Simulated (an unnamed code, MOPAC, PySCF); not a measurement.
aza-[2]triangulene (central N), multiplicity 1 `C1=CC2=CC=CC3=CC=CC(=C1)N23`, neutral singlet in the gas phase. By single points with B3LYP-D3(BJ)/def2-SVP it is the lowest of the spin states computed. This state lies 1.04 eV below the relaxed state of multiplicity 3. The geometry has D3h symmetry (within 0.05 Å) and had no frequency check at the DFT level, so a distortion to lower symmetry isn't ruled out.

Cartesian coordinates (Å):
```xyz
22

C     -2.4341    -1.4056    -0.0001
C     -2.4354    -0.0194    -0.0011
C     -1.2227     0.7058    -0.0011
C     -1.2012     2.1186    -0.0021
C     -0.0002     2.8108    -0.0020
C      1.2009     2.1188    -0.0009
C      1.2226     0.7060     0.0001
C      2.4354    -0.0190     0.0012
C      2.4343    -1.4052     0.0021
C      1.2345    -2.0994     0.0020
C      0.0001    -1.4118     0.0010
C     -1.2341    -2.0996     0.0009
N      0.0000     0.0000     0.0000
H     -3.3804    -1.9521    -0.0001
H     -3.3612     0.5544    -0.0019
H     -2.1611     2.6333    -0.0029
H     -0.0003     3.9036    -0.0028
H      2.1607     2.6337    -0.0008
H      3.3611     0.5550     0.0012
H      3.3807    -1.9515     0.0030
H      1.2004    -3.1880     0.0027
H     -1.1999    -3.1882     0.0017
```
Charge 0, spin multiplicity 1.

All levels are single points at this geometry (B3LYP-D3(BJ)/def2-SVP); Pople sets use spherical d functions. Orbital energies aren't observables, and empty levels follow the basis.

```csv
level,HOMO (eV),LUMO (eV),gap (eV),dipole (D),"vertical IE, Delta-SCF (eV)"
B3LYP-D3(BJ)/def2-SVP in the unnamed code,-4.03,-1.79,2.24,0.00,–
CAM-B3LYP-D3(BJ)/def2-SVP in the unnamed code,-5.10,-0.62,4.47,0.00,–
PBE-D3(BJ)/def2-SVP in the unnamed code,-3.56,-2.42,1.14,0.00,–
HF/STO-3G in PySCF,-3.06,4.68,7.74,0.00,–
AM1 in MOPAC,-6.87,-0.72,6.16,0.00,–
PM3 in MOPAC,-6.93,-0.90,6.03,0.00,–
PM6 in MOPAC,-7.42,-0.62,6.80,0.00,–
PM7 in MOPAC,-7.38,-0.76,6.62,0.00,–
```

The unnamed code is a program for electronic structure.
